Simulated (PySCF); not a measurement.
C₆H₁₃BO₂, charge +1, doublet, geometry from GFN2-xTB (a state made from the parent by changing its charge; the spin is typed, not shown lowest).

Here is a job for PySCF.
```python
from pyscf import gto, scf, dft

mol = gto.Mole()
mol.atom = '''
    C    -1.729693   -0.040810    0.915683
    C    -0.776269   -0.149067   -0.299526
    C    -1.170417   -1.304417   -1.180947
    O    -0.748283    1.050226   -0.976688
    B     0.215667    1.878725   -0.476858
    O     1.006555    1.199640    0.405627
    C     0.741722   -0.151883    0.375914
    C     0.927742   -0.809584    1.717522
    C     1.629176   -0.834814   -0.693432
    H    -2.716467    0.183081    0.509258
    H    -1.438098    0.775721    1.571223
    H    -1.766754   -0.976791    1.463233
    H    -2.216900   -1.191191   -1.470398
    H    -0.602594   -1.322874   -2.107743
    H    -1.073030   -2.250082   -0.654703
    H     0.343541    2.992665   -0.759599
    H     0.419992   -0.267807    2.511490
    H     1.988407   -0.799268    1.975617
    H     0.602800   -1.846202    1.694423
    H     1.483229   -0.382575   -1.671012
    H     2.661495   -0.661947   -0.387712
    H     1.436305   -1.901826   -0.732582
'''
mol.basis = 'sto-3g'
mol.charge = 1
mol.spin = 1
mol.verbose = 4
mol.build()

mf = dft.UKS(mol)
mf.xc = 'pbe0'
mf.kernel()
```

### Question
Estimate the number of basis functions that PBE0/STO-3G run with PySCF returns for this input.

### Answer
58

### Question
What nuclear repulsion energy does PBE0/STO-3G give?

### Answer
503.5524 Eh

### Question
Predict the Mulliken (on the basis functions themselves) charges in atom order from PBE0/STO-3G.

### Answer
C1 -0.24, C2 0.13, C3 -0.26, O4 -0.12, B5 0.37, O6 -0.12, C7 0.13, C8 -0.26, C9 -0.24, H10 0.14, H11 0.11, H12 0.14, H13 0.13, H14 0.12, H15 0.13, H16 0.04, H17 0.12, H18 0.13, H19 0.13, H20 0.11, H21 0.14, H22 0.14

### Question
What HOMO energy does PBE0/STO-3G give?

### Answer
-12.52 eV

### Question
Estimate the <S^2> that PBE0/STO-3G returns for this input.

### Answer
0.766

### Question
Give the total energy at the level PBE0/STO-3G.

### Answer
-405.9883 Eh

These values belong to the state on which the SCF converged, which isn't shown to be the lowest.
